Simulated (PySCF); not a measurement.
# What settings do to a single point of No(NC)2

The sound run of No(NC)2 (singlet) uses PySCF 2.14.0, RKS PBE0, No Stuttgart RSC 1997 with ECP60, N def2-SVP, C def2-SVP; non-relativistic Hamiltonian with scalar-relativistic core potentials where named; density fitting; no spin-orbit coupling, grid (50, 194), threshold 1e-8 Eh and 55 cycles, at the relaxed geometry:

```xyz
5

No    1.0218   -0.0547    0.0000
N    -0.1512    0.0081    1.8912
C    -0.6351    0.0340    2.9688
N    -0.1512    0.0081   -1.8912
C    -0.6351    0.0340   -2.9688
```

There No1 has a Mulliken charge of 1.12 e and the dipole about the centre of mass is 8.48 D. Each run below changes one thing and starts from free metal ions and neutral atoms unless it says otherwise; with 55 cycles, smearing, a level shift and second-order steps follow where DIIS fails, and their cycles count. Energy shifts count from the sound run. On f atoms grids over 110 angular points are at least (60, 302).

```json
{"change": "start from a density of up to 30 smeared cycles (not counted)", "outcome": "converged", "cycles": "9", "energy shift (eV)": "0.0000", "largest force component (eV/Å)": "0.01", "charge on No1 (e)": "1.12", "dipole about the centre of mass (D)": "8.48"}
```

(1) One further run converged with energy shift (eV) 0.48, largest force component (eV/Å) 5.01, charge on No1 (e) 1.17, dipole about the centre of mass (D) 8.96. Which change was it?
A. grid (30, 86)
B. spin (2S) set to 3, limit 74 cycles
C. all coordinates × 1.05

(2) And the other changes listed?

Forces carry noise of the integration grid, about 0.01 to 0.03 eV/Å.

No frequency check is given that shows the relaxed geometry to be a minimum, and it was reached by following one of several unstable modes of a saddle point.

## Answers

(1) C.

(2) 
| change | outcome | cycles | energy shift (eV) | largest force component (eV/Å) | charge on No1 (e) | dipole about the centre of mass (D) |
| --- | --- | --- | --- | --- | --- | --- |
| spin (2S) set to 3, limit 74 cycles | refused | – | – | – | – | – |
| grid (30, 86) | converged | 16 | -0.0378 | 0.10 | 1.12 | 8.48 |

Cost: 6 of the runs behind this (PySCF; inputs of 5 atoms) took 5.1 s to 2.1 min of wall time each (median 12 s), on 4 threads of Intel Xeon Platinum 8488C (Sapphire Rapids). The hosts were shared with other jobs.
